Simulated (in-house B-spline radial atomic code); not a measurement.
Spin-orbit splittings of orbital energies (j = l + 1/2 less j = l - 1/2) and ratios of mean radii (lower j over upper j) along the 13-electron series, configuration [Ne] 3s2 3p1. Computed with an all-electron radial atomic-structure program (B-spline basis): Dirac-Hartree-Fock, average of the configuration, finite nuclei.

For ions that NIST doesn't list, the configuration is carried over from the isoelectronic series.

```
   ion    Z  splitting of 3p (eV)  radius ratio of 3p  splitting of 2p (eV)  radius ratio of 2p
  U79+   92               1069.17             0.89777               3934.19             0.82172
 Np80+   93               1129.42             0.89492               4151.22               0.817
 Pu81+   94                1192.6             0.89202               4378.69             0.81219
 Am82+   95               1258.96             0.88904               4617.49             0.80727
 Cm83+   96               1328.69             0.88599                4868.2             0.80225
 Bk84+   97                     ?                   ?                     ?                   ?
 Cf85+   98               1478.64             0.87968               5407.05             0.79189
 Es86+   99               1559.27             0.87641               5696.63             0.78654
 Fm87+  100               1643.91             0.87306               6000.51             0.78108
 Md88+  101                     ?                   ?                     ?                   ?
 No89+  102               1826.18             0.86611               6654.53              0.7698
 Lr90+  103               1924.19             0.86251               7006.13             0.76398
 Rf91+  104               2027.19             0.85881               7375.56             0.75802
 Db92+  105               2135.41             0.85502               7763.65             0.75193
 Sg93+  106               2249.14             0.85114               8171.47              0.7457
 Bh94+  107               2368.67             0.84715               8600.14             0.73932
 Hs95+  108                     ?                   ?                     ?                   ?
 Mt96+  109               2626.42             0.83886               9524.67             0.72614
 Ds97+  110               2765.35             0.83455               10023.2             0.71932
 Rg98+  111               2911.64             0.83011               10548.3             0.71232
 Cn99+  112               3065.56             0.82556                 11101             0.70517
Fl101+  114               3398.38             0.81608               12297.3             0.69033
Mc102+  115               3578.41             0.81113                 12945             0.68263
Lv103+  116               3768.11             0.80604               13628.1             0.67474
Ts104+  117                3968.3              0.8008               14349.8             0.66665
Og105+  118               4179.58             0.79541               15112.5             0.65835
```

**Question.** Fill in the row of Bk84+.

**Answer.** splitting of 3p (eV): 1401.84; radius ratio of 3p: 0.88287; splitting of 2p (eV): 5131.15; radius ratio of 2p: 0.79712.

**Question.** Fill in the row of Md88+.

**Answer.** splitting of 3p (eV): 1732.82; radius ratio of 3p: 0.86963; splitting of 2p (eV): 6319.56; radius ratio of 2p: 0.7755.

**Question.** Fill in the row of Hs95+.

**Answer.** splitting of 3p (eV): 2494.38; radius ratio of 3p: 0.84305; splitting of 2p (eV): 9050.96; radius ratio of 2p: 0.7328.

**Question.** With what power of Z does the column «splitting of 2p (eV)» change over this range?

**Answer.** A fit of the logarithm of its size against log Z from Z = 92 to 118 has slope 5.39. An unscreened hydrogenic electron would give 4 at low Z; screening and relativity both raise the apparent power.

Time and hardware: 26 timed runs behind this took 0.27 to 0.86 s of wall time each (median 0.45 s), on one thread (processor not recorded).
